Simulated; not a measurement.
Reactions of C2H6GeO (`[CH2]1O[CH2][GeH2]1`).

Computed with an electronic-structure code on PBE0-D4/def2-TZVP structures; ΔE is electronic, products minus reactants. CBS: MP2 limit from def2 TZ/QZ plus the TZ coupled-cluster correction, frozen cores. This one scheme is used for every species, atoms too. DFT in def2-TZVPP. Open shells (•) are unrestricted, without spin–orbit coupling. Spin–orbit coupling would lower the free atoms: a little for C, O; clearly for Ge. For Ge outer-core shells are correlated without core-valence functions, so the limit isn't a true one: a few kJ/mol of doubt a bond, and 10 to 20 or more in all where bonds break to atoms. Scalar relativity is left out up to krypton. Each species was taken in one conformer, which may not be the lowest.

```csv
reaction,ωB97X-V (eV),CCSD/CBS(def2) (eV)
`[CH2]1O[CH2][GeH2]1` → `O=C[CH2][GeH3]`,-1.07,-1.10
`[CH2]1O[CH2][GeH2]1` → 2 C• + Ge• + 6 H• + O•,36.24,35.56
`[CH2]1O[CH2][GeH2]1` → `C[CH2][Ge][OH]`,-1.88,-2.07
`[CH2]1O[CH2][GeH2]1` → `[GeH3][CH]1CO1`,0.09,0.14
`[CH2]1O[CH2][GeH2]1` → `C=[CH][GeH2][OH]`,-1.39,-1.58
```

Question: Give the CCSD(T)/CBS values in the same order. (Best estimate.)

Answer: The calculation gave: -1.09, 36.14, -2.06, 0.15, -1.57 eV.

Largest T1 diagnostic: 0.014, for `C[CH2][Ge][OH]`.

Wall times of runs on species here (10 atoms): PBE0-D4/def2-TZVPP single point (5 runs), 1.4 to 2.4 s each; wB97X-V/def2-TZVPP single point (5 runs), 3.3 to 7 s each; PBE0-D4/def2-TZVP vibrational analysis, 66 s; CCSD(T)/def2-TZVPP single point (5 runs), 29 s to 2.1 min each. They ran on 4 threads of various Arm Neoverse and Intel Xeon processors. The hosts were shared, and the program was a development build.
